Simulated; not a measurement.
Task: Coulomb parameter of the 5d shell of neutral osmium in the model configuration [Xe] 4f14 5d7 6s1, as a second difference U = [E(n + 0.5) + E(n - 0.5) - 2 E(n)] / (0.5)^2 with all orbitals relaxed. "Bare": the charge of the atom changes with n. "Screened": the 6s shell takes up the change at fixed total charge, which measures U(5d,5d) + U(6s,6s) - 2 U(5d,6s). Calculated with a radial shooting solver on a logarithmic mesh with Libxc functionals: scalar-relativistic Kohn-Sham, PBE, spin-unpolarised, spherical densities, finite nucleus; Fermi nuclear charge, rms radius 5.4126 fm. Estimate both.

Result: U(bare) = 8.358 eV, U(screened by 6s) = 0.760 eV, against the Slater integral F0(5d,5d) = 13.154 eV with frozen orbitals. The step up makes a negative ion, whose loosely bound charge lowers the bare value.

Cost: 5 timed runs behind this needed 0.17 to 0.37 s of wall time each (median 0.18 s), on one thread (processor not recorded).
